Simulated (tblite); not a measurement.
Parent: `[CH2:1]=[CH:2][CH2:3][C@@H:4]([C:5]#[N:6])[O:7][SiH3:8]` with C1–C2–C3–C4 -116°, C2–C3–C4–C5 170°, C3–C4–O7–Si8 153°, C5H9NOSi.

Structures optimised with GFN2-xTB, isolated species. One conformer each, not checked by frequencies here.

```json
{"coordinate of the parent": "C1=C2", "value": "1.319 Å"}
{"coordinate of the parent": "C2–C3", "value": "1.496 Å"}
{"coordinate of the parent": "C3–C4", "value": "1.543 Å"}
{"coordinate of the parent": "C4–C5", "value": "1.453 Å"}
{"coordinate of the parent": "C5≡N6", "value": "1.143 Å"}
{"coordinate of the parent": "C4–O7", "value": "1.397 Å"}
{"coordinate of the parent": "O7–Si8", "value": "1.625 Å"}
{"coordinate of the parent": "C1–C2–C3", "value": "124.0°"}
{"coordinate of the parent": "C2–C3–C4", "value": "110.2°"}
{"coordinate of the parent": "C3–C4–C5", "value": "109.5°"}
{"coordinate of the parent": "C3–C4–O7", "value": "109.7°"}
{"coordinate of the parent": "C5–C4–O7", "value": "110.5°"}
{"coordinate of the parent": "C4–C5–N6", "value": "179.1°"}
{"coordinate of the parent": "C4–O7–Si8", "value": "129.3°"}
```

Question: In one relative the bonds that all share with the parent change as follows (parent's numbers): C4–C5 -0.021, C5–N6 +0.002, C4–O7 +0.016, O7–Si8 +0.002 Å. Which is it?
A. `[CH2:1]=[CH:2][CH2:3][SiH2:4][C@@H:5]([C:6]#[N:7])[O:8][SiH3:9]` with C1–C2–C3–Si4 -98°, C2–C3–Si4–C5 57°, C3–Si4–C5–C6 56°, Si4–C5–O8–Si9 173°
B. `[CH2:1]=[C:2]([CH3:3])[CH2:4][C@H:5]([C:6]#[N:7])[O:8][SiH3:9]` with C1–C2–C4–C5 89°, C2–C4–C5–C6 -168°, C4–C5–O8–Si9 -168°
C. `[CH2:1]=[CH:2][C:3](=[O:4])[C@@H:5]([C:6]#[N:7])[O:8][SiH3:9]` with C1–C2–C3–O4 -3°, C2–C3–C5–C6 59°, C3–C5–O8–Si9 -7°
D. `[CH2:1]=[CH:2][CH2:3][CH2:4][C@@H:5]([C:6]#[N:7])[O:8][SiH3:9]` with C1–C2–C3–C4 -120°, C2–C3–C4–C5 -179°, C3–C4–C5–C6 61°, C4–C5–O8–Si9 170°

Answer: A. The changes in all of them (Å):

| SMILES | C4–C5 | C5–N6 | C4–O7 | O7–Si8 |
| --- | --- | --- | --- | --- |
| C=CC[SiH2][C@@H](C#N)O[SiH3] | -0.021 | +0.002 | +0.016 | +0.002 |
| C=CC(=O)[C@@H](C#N)O[SiH3] | +0.004 | -0.001 | -0.023 | +0.017 |
| C=CCC[C@@H](C#N)O[SiH3] | +0.001 | 0.000 | +0.001 | +0.001 |
| C=C(C)C[C@H](C#N)O[SiH3] | 0.000 | 0.000 | 0.000 | +0.001 |

Atoms are paired thus: C=CC[SiH2][C@@H](C#N)O[SiH3]: C4 = C5, C5 = C6, N6 = N7, O7 = O8, Si8 = Si9; C=CC(=O)[C@@H](C#N)O[SiH3]: C1 = C1, C2 = C2, C3 = C3, C4 = C5, C5 = C6, N6 = N7, O7 = O8, Si8 = Si9; C=CCC[C@@H](C#N)O[SiH3]: C1 = C2, C2 = C3, C3 = C4, C4 = C5, C5 = C6, N6 = N7, O7 = O8, Si8 = Si9; C=C(C)C[C@H](C#N)O[SiH3]: C1 = C1, C2 = C2, C3 = C4, C4 = C5, C5 = C6, N6 = N7, O7 = O8, Si8 = Si9.

All values are computed, not measured.

Cost: 5 timed runs behind this (GFN2-xTB geometry optimisation; inputs of 16 to 20 atoms) took 0.5 to 1.3 s of wall time each (median 1.2 s), on one thread of various Arm Neoverse and Intel Xeon processors. The hosts were shared, so the times are rough.
